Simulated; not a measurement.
Basis-set extrapolation for CH$_{6}$BNSi (`B[SiH2]C=N`) (PBE0-D4/def2-TZVP geometry, frozen core). Multiplicity 1, RHF reference.

```
                      def2-TZVPP   def2-QZVPP
                 HF  -409.418042  -409.432622
    MP2 correlation    -0.582661    -0.622303
CCSD(T) correlation    -0.658214      not run
```

Energies in hartree. Use E(X) = E(∞) + A·exp(−7.88·√X) for Hartree–Fock and E(X) = E(∞) + B·X^(−2.97) for correlation, with X = 3 and 4, and add CCSD(T) minus MP2 of the smaller set to the MP2 limit.

Problem. What is the CCSD(T) energy at the basis-set limit?

Solution. HF limit: -409.432622 + (-0.014580) × 0.13774 = -409.43463. MP2 limit: -0.622303 + (-0.039642) × 0.74074 = -0.65167. Higher-order term: -0.658214 − (-0.582661) = -0.07555. Total: -410.16185 hartree, 53.7 kcal/mol below CCSD(T)/def2-TZVPP.

Wall-clock times of runs on this molecule (10 atoms): PBE0-D4/def2-TZVPP single point, 2.6 s; PBE0-D4/def2-TZVP vibrational analysis, 2 min. They ran on 2 threads of Arm Neoverse V2. The hosts were shared, and the program was a development build.
